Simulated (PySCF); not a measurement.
Excitations are Tamm–Dancoff values on a coarser integration grid. The basis has no diffuse functions, so Rydberg states are missing or too high.

Cartesian coordinates (Å):
```xyz
11

F     -1.9940     1.4082     0.8862
Si    -1.7550     0.6657    -0.5195
Si    -0.0818    -0.9502    -0.2576
Si     1.8326     0.0044     0.6878
H     -1.3411     1.6954    -1.5090
H     -3.0536     0.0805    -0.9447
H     -0.5776    -2.0673     0.5934
H      0.2320    -1.4932    -1.6106
H      2.9261    -0.9983     0.7932
H      2.2951     1.1327    -0.1640
H      1.5173     0.5221     2.0448
```
Charge 0, spin multiplicity 1.

Q: What total energy, S1–T1 gap (TDA) and brightest of the four lowest singlets (TDA) does PBE0-D4/def2-TZVP (PySCF) give?

A: 
- total energy = -972.1897 Ha
- S1–T1 gap (TDA) = 0.87 eV
- brightest of the four lowest singlets (TDA) = 7.27 eV
